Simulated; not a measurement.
Consider the substitution at a C–C bond: `C=C(C=N)OC` + `[SiH3][TeH]` → `N=C[Te][SiH3]` + `C=COC`.

Program: an electronic-structure code. Geometries: PBE0-D4/def2-TZVP. ΔE: electronic, gas phase. CCSD(T)/CBS is the MP2 limit (def2-TZVPP, def2-QZVPP) plus CCSD(T) − MP2 in def2-TZVPP, frozen cores. Functionals use def2-TZVPP. B3LYP here is the variant with VWN-RPA as its local correlation; programs differ in this. def2 core potentials past Kr. For Te outer-core shells are correlated without core-valence functions, which leaves a few kJ/mol of doubt a bond. One conformer a species, not always the lowest.

```csv
level,ΔE (kJ/mol),difference from CCSD(T)/CBS
PBE-D4,-6.8,-12.4
PBE0-D4,5.5,-0.1
B3LYP-D4,2.9,-2.7
PBE,-6.2,-11.8
r2SCAN,-0.1,-5.7
PBE0,6.0,0.4
SCS-MP2/def2-TZVPP,8.6,3.0
CCSD/def2-TZVPP,15.0,9.4
HF/def2-QZVPP,29.5,23.9
MP2/CBS(def2),0.1,-5.5
CCSD(T)/CBS,5.6,0
```

Largest T1 diagnostic among the species: 0.014.

From PBE to PBE0 (25 % exact exchange), in def2-TZVPP and without D4, ΔE moves by +12.3 kJ/mol. In def2-TZVPP, CCSD(T) changes the Hartree–Fock value by −20.2 kJ/mol (the triples alone add −4.7 kJ/mol) and MP2 changes it by −25.7 kJ/mol.

CCSD(T)/CBS has its own doubt, a few kJ/mol and more with outer-core shells, so smaller differences from it don't rank the levels.

Wall-clock times of runs on species here (6 to 13 atoms): PBE-D4/def2-TZVPP single point (4 runs), 1.8 to 3.2 s each; PBE0-D4/def2-TZVP vibrational analysis (3 runs), 53 s to 3.8 min each. They ran on 2 to 4 threads of Arm Neoverse V1 or Arm Neoverse V2 (where recorded). Some hosts were shared, so the times are rough. The program was a development build.
